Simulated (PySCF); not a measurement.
From one molecule to another.

First species: C5H6O2S2.
SMILES: `CS(=O)(=O)c1cccs1`

Second species: C7H7F.
SMILES: `Cc1ccccc1F`

Levels: B97-2/pcSseg-2 for dipole moment, HOMO energy, LUMO energy and HOMO–LUMO gap; PBE0-D3(BJ)/def2-TZVP for rotational constant A and rotational constant C. Geometries: PBE0-D3(BJ)/def2-TZVP. All species are isolated and taken at one optimised geometry, non-relativistic unless stated. Electronic properties by PySCF.

Dipoles, sizes and rotational constants follow the conformer. The torsions of the flexible species, by atom-mapped SMILES:
- `[CH3:1][S:2](=[O:3])(=[O:4])[c:5]1[cH:6][cH:7][cH:8][s:9]1`: C1–S2–C5–C6 93°

```json
{"property": "dipole moment", "column X": "5.02 D", "column Y": "1.20 D"}
{"property": "HOMO energy", "column X": "-7.44 eV", "column Y": "-6.78 eV"}
{"property": "LUMO energy", "column X": "-1.58 eV", "column Y": "-0.41 eV"}
{"property": "HOMO–LUMO gap", "column X": "5.86 eV", "column Y": "6.37 eV"}
{"property": "rotational constant A", "column X": "2.516 GHz", "column Y": "3.279 GHz"}
{"property": "rotational constant C", "column X": "0.805 GHz", "column Y": "1.328 GHz"}
```

(1) Which column belongs to which species?

(2) How does each property change from the first species to the second?

Results:

(1) Column X is the first species and column Y the second. The first has 15 atoms and 84 electrons, the second 15 and 58.

(2) dipole moment -3.82 D; HOMO energy +0.66 eV; LUMO energy +1.17 eV; HOMO–LUMO gap +0.51 eV; rotational constant A +0.763 GHz; rotational constant C +0.523 GHz.

On the first: A dipole of 5.02 D is allowed in C1, and pure rotational transitions are dipole-allowed. The dipole equals about 16.8 × 10⁻³⁰ C·m (1 D = 3.33564 × 10⁻³⁰ C·m). Geometry: PBE0-D3(BJ)/def2-TZVP, one conformer, isolated molecule.

On the second: The dipole equals about 4.0 × 10⁻³⁰ C·m (1 D = 3.33564 × 10⁻³⁰ C·m). Geometry: PBE0-D3(BJ)/def2-TZVP; no solvent, vibrations or thermal averaging.

Wall-clock times with 15 atoms in the input: B97-2/pcSseg-2 NMR shielding (2 runs), 91 s to 3.2 min each; PBE0-D3(BJ)/def2-TZVP geometry optimisation (2 runs), 6.3 to 14 min each. They ran on 2 threads of AMD EPYC or Intel Xeon at 2.5 GHz. The times give a sense of scale, and aren't a controlled comparison. The hosts were shared, so the times are rough.
